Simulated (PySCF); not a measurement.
BH₂F, SMILES BF.

Geometry: PBE0-D3(BJ)/def2-TZVPD.

All values below come from PySCF with TDDFT-B3LYP/def2-TZVPD.

Vertical excitations. Isolated molecule, no solvent. State labels are in the subgroup C2v.

Question: Estimate the UV-visible absorptions. (Estimate from the structure and the level; the computed values follow.)

Answer: 
```json
[
 {"state": "S1", "symmetry": "A2", "energy (eV)": "6.02", "λ (nm)": "206", "f": "0.000", "main pairs": "HOMO→LUMO 100 %"},
 {"state": "S2", "symmetry": "B2", "energy (eV)": "8.42", "λ (nm)": "147", "f": "0.041", "main pairs": "HOMO→LUMO+1 98 %"},
 {"state": "S3", "symmetry": "B2", "energy (eV)": "9.13", "λ (nm)": "136", "f": "0.026", "main pairs": "HOMO→LUMO+2 98 %"},
 {"state": "S4", "symmetry": "B1", "energy (eV)": "9.71", "λ (nm)": "128", "f": "0.076", "main pairs": "HOMO−1→LUMO 96 %"},
 {"state": "S5", "symmetry": "A2", "energy (eV)": "10.10", "λ (nm)": "123", "f": "0.000", "main pairs": "HOMO−3→LUMO 99 %"},
 {"state": "S6", "symmetry": "A1", "energy (eV)": "10.17", "λ (nm)": "122", "f": "0.057", "main pairs": "HOMO→LUMO+3 94 %"},
 {"state": "S7", "symmetry": "A1", "energy (eV)": "10.61", "λ (nm)": "117", "f": "0.016", "main pairs": "HOMO−2→LUMO 85 %"},
 {"state": "S8", "symmetry": "B2", "energy (eV)": "10.62", "λ (nm)": "117", "f": "0.218", "main pairs": "HOMO→LUMO+4 99 %"},
 {"state": "S9", "symmetry": "A2", "energy (eV)": "10.91", "λ (nm)": "114", "f": "0.000", "main pairs": "HOMO→LUMO+5 98 %"},
 {"state": "S10", "symmetry": "B2", "energy (eV)": "11.03", "λ (nm)": "112", "f": "0.000", "main pairs": "HOMO→LUMO+6 99 %"},
 {"state": "T1", "symmetry": "A2", "energy (eV)": "5.41", "λ (nm)": "229", "f": "0", "main pairs": "HOMO→LUMO 98 %"},
 {"state": "T2", "symmetry": "B2", "energy (eV)": "8.28", "λ (nm)": "150", "f": "0", "main pairs": "HOMO→LUMO+1 96 %"},
 {"state": "T3", "symmetry": "B1", "energy (eV)": "8.33", "λ (nm)": "149", "f": "0", "main pairs": "HOMO−1→LUMO 97 %"},
 {"state": "T4", "symmetry": "B2", "energy (eV)": "8.88", "λ (nm)": "140", "f": "0", "main pairs": "HOMO→LUMO+2 95 %"}
]
```
Triplets are in the Tamm–Dancoff approximation, which puts them higher than full response would, so one can lie above its singlet here.
